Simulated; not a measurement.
Reaction (ligand exchange at the Si–N bond): `OC(F)(F)N[SiH3]` + `N[AsH2]` → `N[AsH][SiH3]` + `NC(O)(F)F`

Isolated molecules relaxed with PBE0-D4/def2-TZVP; ΔE leaves out vibrations. CBS: MP2 limit from def2 TZ/QZ plus the TZ coupled-cluster correction, frozen cores. DFT in def2-TZVPP. For As outer-core shells are correlated without core-valence functions, which leaves a few kJ/mol of doubt a bond. Scalar relativity is left out up to krypton. Each species was taken in one conformer, which may not be the lowest.

`OC(F)(F)N[SiH3]`:

Z-matrix (Å, degrees):
```
C
F 1 1.364
F 1 1.378 2 103.4
O 1 1.355 2 111.5 3 -116.0
N 1 1.385 2 108.8 3 120.7
H 4 0.964 1 108.3 2 73.3
Si 5 1.737 1 125.6 2 -21.5
H 5 1.006 1 113.3 2 162.5
H 7 1.483 5 111.6 1 -53.5
H 7 1.483 5 112.1 1 69.0
H 7 1.484 5 104.0 1 -172.4
```

`N[AsH2]`:

Z-matrix (Å, degrees):
```
N
As 1 1.854
H 1 1.010 2 114.8
H 1 1.011 2 110.5 3 123.6
H 2 1.536 1 101.2 3 -27.8
H 2 1.524 1 95.5 3 64.6
```

`N[AsH][SiH3]`:

Cartesian coordinates in Å:
```
N 1.716 0.209 0.280
As 0.214 -0.340 1.239
Si -1.183 -0.526 -0.660
H 2.520 0.276 0.890
H 1.599 1.090 -0.202
H -0.410 1.009 1.630
H -2.601 -0.572 -0.211
H -0.857 -1.778 -1.389
H -0.997 0.631 -1.578
```

`NC(O)(F)F`:

Z-matrix (Å, degrees):
```
C
O 1 1.366
F 1 1.357 2 109.2
N 1 1.402 2 113.6 3 122.2
F 1 1.357 2 109.2 3 -115.7
H 2 0.965 1 108.7 3 58.0
H 4 1.011 1 110.1 2 60.2
H 4 1.011 1 110.1 2 -60.7
```

```csv
level,ΔE (kcal/mol)
PBE0,3.0
HF/def2-TZVPP,7.9
MP2/def2-TZVPP,5.9
SCS-MP2/def2-TZVPP,6.7
```

Question: What does CCSD(T)/CBS give? (Best estimate.)

Answer: the program gave: +5.2 kcal/mol. The listed levels differ from it by -2.2, 2.7, 0.7, 1.5 kcal/mol.

Largest T1 diagnostic among the species: 0.011.

In def2-TZVPP, CCSD(T) changes the Hartree–Fock value by −2.5 kcal/mol (the triples alone add −0.4 kcal/mol) and MP2 changes it by −2.0 kcal/mol. From PBE to PBE0 (25 % exact exchange), in def2-TZVPP and without D4, ΔE moves by +0.8 kcal/mol.

CCSD(T)/CBS has its own doubt, a few kJ/mol and more with outer-core shells, so smaller differences from it don't rank the levels.

Wall-clock times of runs on species here (6 to 11 atoms): PBE0-D4/def2-TZVPP single point (4 runs), 1.3 to 4 s each on 2 to 4 threads; PBE0-D4/def2-TZVP relaxation (4 runs), 14 to 38 s each on 2 to 4 threads; PBE0-D4/def2-TZVP vibrational analysis (3 runs), 45 s to 2.5 min each on 2 threads; CCSD(T)/def2-TZVPP single point (4 runs), 14 s to 2.2 min each on 2 to 4 threads. They ran on various Arm Neoverse and Intel Xeon processors. The hosts were shared, so the times are rough. The program was a development build.
